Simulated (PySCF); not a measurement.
**Ionisation energy of Am⁹³⁺ by level of theory**

Am⁹³⁺ 1s2 (1S) → Am⁹⁴⁺ 1s1 (2S), as a difference of total energies. All numbers are calculated (PySCF 2.14, the spin-free X2C one-electron Hamiltonian (Gaussian nucleus), in an uncontracted even-tempered set (16 s from 360 bohr⁻², ratio 2.2; 7 p from 540 bohr⁻², ratio 2.4; 4 d from 1600 bohr⁻², ratio 2.4; 3 f from 2400 bohr⁻², ratio 2.4; 3 g from 3600 bohr⁻², ratio 2.4)). Correlated levels: nothing frozen; virtual orbitals above 40 to 60 times the deepest correlated orbital energy dropped. The calculations carry no spin-orbit coupling.

```json
{"method": "UHF", "ionisation energy (eV)": "140227.5", "difference from reference (eV)": "+458.0"}
{"method": "MP2 (all electrons)", "ionisation energy (eV)": "140230.3", "difference from reference (eV)": "+460.8"}
{"method": "SCS-MP2 (all electrons)", "ionisation energy (eV)": "140230.9", "difference from reference (eV)": "+461.4"}
{"method": "CCSD (all electrons)", "ionisation energy (eV)": "140230.3", "difference from reference (eV)": "+460.8"}
```

Reference: 139769.5 ± 0.7 eV (theoretical estimate listed by NIST; NIST Atomic Spectra Database, ionization energies).

For this ion Breit and QED terms and the two-electron picture change, all absent here, outweigh the differences among the correlated methods.

With two correlated electrons CCSD is exact in that space.
